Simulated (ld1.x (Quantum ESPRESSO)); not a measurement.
# Transferability test, TM potential for Md (Z = 101)

mendelevium, norm-conserving Troullier–Martins (Kleinman–Bylander form), made with ld1.x (Quantum ESPRESSO) 7.5 (LDA (PZ), scalar-relativistic). Core [Xe] 4f14 5d10 5f12, reference 6s2 6p6 6d1 7s2 7p0. Waves: 6s (bound): rc 1.45 bohr; 6d (bound): rc 2.45 bohr; 6p (bound): rc 1.50 bohr. Local part: the p channel. Core correction: Bessel-smoothed model core inside 0.70 bohr.

Occupied shells without a wave of their own: 7s. They enter only through the test configuration that unscreens the potential, and ld1.x also counts them in the model core charge.

Energies are relative to the spin-unpolarised reference configuration 6s2 6p6 6d1 7s2 7p0; without spin polarisation the order of configurations can differ from experiment. Not all tests gave a result: 1 of 9 tests not solved or not reliable. Left out of the table: 6s2 6p6 6d0 7s2 7p1 (solver errors, printed error -34.6 eV).

ld1.x takes every shell without a wave as core, so the model core holds the 7s electrons as well and exchange and correlation see them twice. This cancels in the reference configuration, but the file is broken for other ones, and its errors say nothing about a proper core correction.

| valence configuration | charge | ΔE all-electron (eV) | error AE − PS (meV) |
| --- | --- | --- | --- |
| 6s2 6p6 6d1 7s1 7p0 | +1 | 7.983 | -230 |
| 6s2 6p6 6d1 7s0 7p0 | +2 | 22.103 | -831 |
| 6s2 6p6 6d0 7s0 7p0 | +3 | 41.381 | -1585 |
| 6s2 6p6 6d2 7s1 7p0 | 0 | 3.516 | -104 |
| 6s2 6p6 6d1.5 7s1.5 7p0 | 0 | 1.749 | -51 |
| 6s2 6p6 6d2 7s0 7p0 | +1 | 11.211 | -388 |

These tests converged, but a pseudo level misses the all-electron one widely, so the file describes the atom poorly there or has found another state: 6s2 6p6 6d0 7s0 7p0: empty 7p by 12.0 eV.

The run behind this took 3.8 s of wall time on one thread (processor not recorded).
